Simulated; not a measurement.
Consider the ligand exchange at the Nb–C bond: `[CH3][Nb](=[NH])([NH2])[NH2]` + NH₃ → `[NH]=[Nb]([NH2])([NH2])[NH2]` + CH₄.

Gas-phase electronic energies from the program, PBE0-D4/def2-TZVP geometries. CBS: MP2 limit from def2 TZ/QZ plus the TZ coupled-cluster correction, frozen cores. This one scheme is used for every species. Elements past krypton have def2 core potentials. For Nb outer-core shells are correlated without core-valence functions, which leaves a few kJ/mol of doubt a bond. Each species was taken in one conformer, which may not be the lowest.

```
             level  ΔE (kcal/mol)
SCS-MP2/def2-TZVPP          -21.9
   CCSD/def2-TZVPP          -21.4
```

Question: What does CCSD(T)/CBS give? (Best estimate.)

Answer: The calculation gave: -21.2 kcal/mol. The listed levels differ from it by -0.7, -0.2 kcal/mol.

Question: What do rigid-rotor, harmonic-oscillator terms from PBE0-D4/def2-TZVP frequencies (298.15 K, 1 bar) make of the CCSD(T)/CBS value? (An estimate is asked.)

Answer: the program gave: ΔZPE = +0.1 kcal/mol, ΔH = -21.1 kcal/mol, ΔS = -19 J/(mol·K), ΔG = -19.8 kcal/mol.

Largest T1 diagnostic among the species: 0.020, so the coupled-cluster value is less sure than usual.

In def2-TZVPP, CCSD(T) changes the Hartree–Fock value by +1.7 kcal/mol (the triples alone add −0.0 kcal/mol) and MP2 changes it by +1.4 kcal/mol. Leaving LDA and LC-ωPBE aside and taking each functional with its dispersion term where it has one, the values, not all of them listed here, spread over 1.8 kcal/mol, from BLYP-D4 to HSE06-D4.

CCSD(T)/CBS has its own doubt, a few kJ/mol and more with outer-core shells, so smaller differences from it don't rank the levels.

Wall times of runs on species here (4 to 13 atoms): BLYP-D4/def2-TZVPP single point (4 runs), 0.25 to 3.2 s each on 2 to 4 threads, plus one NVIDIA H100 GPU for one of the runs; PBE0-D4/def2-TZVP vibrational analysis (4 runs), 1.7 s to 4.4 min each on 2 to 4 threads, plus one NVIDIA H100 GPU for one of the runs. They ran on AMD EPYC 7R13 or Arm Neoverse V1 (where recorded). Some hosts and some GPUs were shared, and the program was a development build.
